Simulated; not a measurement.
Species: BNH, charge -1, multiplicity 1. 
Structure (B3LYP-D3(BJ)/def2-TZVP minimum search):
```xyz
3

B      0.0315     0.0000    -0.8629
N     -0.0472     0.0000     0.4180
H      0.1730     0.0000     1.3885
```
Charge -1, spin multiplicity 1.

Basis-set convergence of Hartree-Fock and MP2 correlation energies (hartree) with the program. Cores are frozen in MP2, double hybrids, RPA and coupled cluster. Open shells: UHF or UKS. Spin-orbit coupling is left out. No relativistic terms. This anion needs diffuse functions, which these sets lack.

| basis | functions | E(HF) | E(corr, MP2) |
|---|---|---|---|
| def2-SVP | 33 | -79.59311 | -0.24624 |
| def2-TZVPP | 76 | -79.69931 | -0.30631 |
| def2-QZVPP | 144 | ? | ? |

**Question.** Complete the blanks.

**Answer.** 
- def2-QZVPP, E(HF): -79.70445
- def2-QZVPP, E(corr, MP2): -0.32816
